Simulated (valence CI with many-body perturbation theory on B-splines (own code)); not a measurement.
No61+: input, log and results

Calculated by valence CI with perturbative core correlation (CI+MBPT): five valence electrons over a frozen Dirac-Fock core [Kr], a basis of 7 s, 7 p, 8 d, 6 f, 4 g, 1 h functions for each j, with the one-electron correlation potential Σ1 (screened to all orders), the two-electron term Σ2, the three-electron term Σ3, Breit, model QED; selected single and double excitations, second order for the rest, scaled by the run's own slope (own B-spline code, finite nucleus).

Command, and the settings that its task file holds:

```sh
python run_cv.py task.json out
```

```
atom No  Z=102  mass_number=259  rms_radius_fm=5.8989
core [Kr]
valence 4d5
avg = 1
basis = M
beyond = 1
breit = 1
cap = 32000
capref = 2200
cscale = 1
de = 0.0
dress = 0
eps = 2e-08
extrap = 1
h = 0.27
hh = 1
l2 = 3
lcore = 6
maxit = 60
n2 = 5
natural = 1
nlev = 190
nno = [4, 4, 5, 4, 3, 1]
nroot = 40
nsp = [3, 3, 3, 2, 1, 0]
pt2 = 1
qed = 1
rpa = 1
s1 = 1
s2 = 1
s3 = 1
screen = 1
tol = 2e-05
whole = 1
```

It took 4.6 min on 1 thread of Intel(R) Xeon(R) Processor @ 2.30GHz, with other jobs on the host.

Log. The first blocks belong to the next ion, which gives the ionisation energy. Fields: 2J, parity (1 odd), roots, reference size, generating configurations, candidates as configurations/state functions, variational space P, stored matrix elements, Davidson steps; e2 is the range of second-order energies in hartree. The first line gives the box (bohr), its intervals, the orbitals and the steps of their self-consistent field. Window is the range of levels sought, series limit the energy at which the first omitted orbital would enter, core excitation an estimate of the first excitation out of the core, left out the lowest levels not solved, and shifts from estimates the range by which levels moved from their first estimate, all in cm⁻¹.

```
rmax 2.4 intervals 56 orbitals 59 references ['4d5', '4d4 4f', '4d3 4f2', '4d4 5s', '4d2 4f3'] scf 4 t 1.2
2J=0 par=0 roots 2 ref 26 generators 4 cand 4063/7974 P 1360/2530 nnz 1.2e+06 it 5
2J=0 par=0 roots 2 ref 26 generators 8 cand 6621/16669 P 1917/3840 nnz 2.4e+06 it 4
   second order: generators 11 cand 9054/23200 e2 -0.00003 -0.00001
reference levels 1532, estimated 261, window 3523164 1/cm; series limit 20019279, core excitation 2201978
2J=5 par=0 roots 10 ref 183 generators 12 cand 12989/429586 P 463/6383 nnz 8.9e+06 it 5
2J=5 par=0 roots 10 ref 183 generators 16 cand 12727/425886 P 1972/27320 nnz 1.3e+08 it 6
   second order: generators 18 cand 13576/484969 e2 -0.00077 -0.00042
2J=7 par=0 roots 7 ref 192 generators 9 cand 12976/478214 P 356/6381 nnz 1e+07 it 4
2J=7 par=0 roots 7 ref 192 generators 11 cand 12780/474524 P 1515/25036 nnz 1.3e+08 it 6
   second order: generators 13 cand 13193/536315 e2 -0.00097 -0.00070
2J=3 par=0 roots 7 ref 141 generators 9 cand 11313/290580 P 514/6396 nnz 9.3e+06 it 5
2J=3 par=0 roots 7 ref 141 generators 11 cand 12646/321177 P 2242/26579 nnz 1.3e+08 it 7
   second order: generators 16 cand 15533/418448 e2 -0.00036 -0.00023
2J=11 par=0 roots 3 ref 150 generators 7 cand 12642/423781 P 493/6363 nnz 9.8e+06 it 4
2J=11 par=0 roots 3 ref 150 generators 10 cand 12366/420059 P 1974/25715 nnz 1.3e+08 it 6
   second order: generators 12 cand 10885/400707 e2 -0.00031 -0.00028
2J=9 par=0 roots 5 ref 181 generators 9 cand 12868/472673 P 399/6392 nnz 1e+07 it 5
2J=9 par=0 roots 5 ref 181 generators 10 cand 12639/468961 P 1630/25380 nnz 1.3e+08 it 8
   second order: generators 13 cand 13766/550655 e2 -0.00083 -0.00048
2J=1 par=0 roots 4 ref 77 generators 8 cand 11047/155498 P 924/6393 nnz 8.8e+06 it 4
2J=1 par=0 roots 4 ref 77 generators 12 cand 12097/170431 P 2866/20937 nnz 6.2e+07 it 5
   second order: generators 13 cand 11727/181732 e2 -0.00011 -0.00007
2J=13 par=0 roots 1 ref 112 generators 2 cand 7169/242228 P 551/6377 nnz 1.1e+07 it 4
2J=13 par=0 roots 1 ref 112 generators 5 cand 10906/336725 P 1628/19612 nnz 8.5e+07 it 5
   second order: generators 6 cand 9829/323490 e2 -0.00013 -0.00013
2J=5 par=1 roots 8 ref 61 generators 9 cand 10630/268872 P 389/6376 nnz 7.3e+06 it 8
2J=5 par=1 roots 8 ref 61 generators 12 cand 14372/460769 P 1720/30566 nnz 1.3e+08 it 10
   second order: generators 15 cand 19091/743507 e2 -0.00228 -0.00061
2J=7 par=1 roots 8 ref 63 generators 8 cand 10600/343663 P 353/6395 nnz 7.6e+06 it 8
...
2J=13 par=1 roots 3 ref 28 generators 10 cand 13542/373801 P 2109/30819 nnz 1.3e+08 it 6
   second order: generators 14 cand 19587/775069 e2 -0.00112 -0.00067
2J=1 par=1 roots 4 ref 27 generators 5 cand 7893/88034 P 725/6394 nnz 6.2e+06 it 9
2J=1 par=1 roots 4 ref 27 generators 10 cand 13851/184597 P 3234/31974 nnz 1.3e+08 it 9
   second order: generators 14 cand 18129/297880 e2 -0.00032 -0.00015
2J=15 par=1 roots 2 ref 15 generators 5 cand 6874/116392 P 531/6397 nnz 7.3e+06 it 4
2J=15 par=1 roots 2 ref 15 generators 6 cand 10514/233924 P 2238/30737 nnz 1.3e+08 it 5
   second order: generators 11 cand 11811/284888 e2 -0.00082 -0.00053
left out: unestimated 5084134, estimated 3763523, shifts from estimates -636 to 139
operators 2.6
```

The Davidson iterations converged.

The last digits are not significant, and no measured levels were compared; by estimate large intervals hold to a few tenths of a per cent, small ones and those within an open d or f shell to about a per cent. Excitations out of the core, of the other parity, are not computed and may begin above about 218 eV (a cautious bound); beyond it only levels of the ground parity were kept, without lifetimes.

```
Valence energy                            : -790.9069 hartree
Ionisation energy                         : 4046.8 eV (NIST: 4045 ± 12 eV (theoretical))
Reference configurations for the orbitals : 4d5, 4d4 4f, 4d3 4f2, 4d4 5s, 4d2 4f3
Radial orbitals                           : 59
Box radius                                : 2.409 bohr
Largest variational space                 : 31974
Lowest levels                             : (4d3/2^4 4d5/2) J=5/2 0, (4d3/2^3 4d5/2^2) J=5/2 [a] 720250, (4d3/2^3 4d5/2^2) J=7/2 [a] 775430, (4d3/2^3 4d5/2^2) J=3/2 [a] 784870, (4d3/2^3 4d5/2^2) J=11/2 786430, (4d3/2^3 4d5/2^2) J=9/2 812300, (4d3/2^3 4d5/2^2) J=5/2 [b] 832040, (4d3/2^3 4d5/2^2) J=7/2 [b] 850950, (4d3/2^3 4d5/2^2) J=1/2 856420, (4d3/2^3 4d5/2^2) J=3/2 [b] 945940, (4d3/2^2 4d5/2^3) J=5/2 [a] 1488400, (4d3/2^2 4d5/2^3) J=7/2 [a] 1534800, (4d3/2^2 4d5/2^3) J=11/2 1540700, (4d3/2^2 4d5/2^3) J=9/2 [a] 1548400 cm⁻¹
```

Levels are named by their leading jj configuration (3d3/2^4 stands for four electrons in 3d with j = 3/2), which in mixed levels can hold well under half, so a name can repeat and another be missing. Letters in brackets count levels of one name in rising energy.
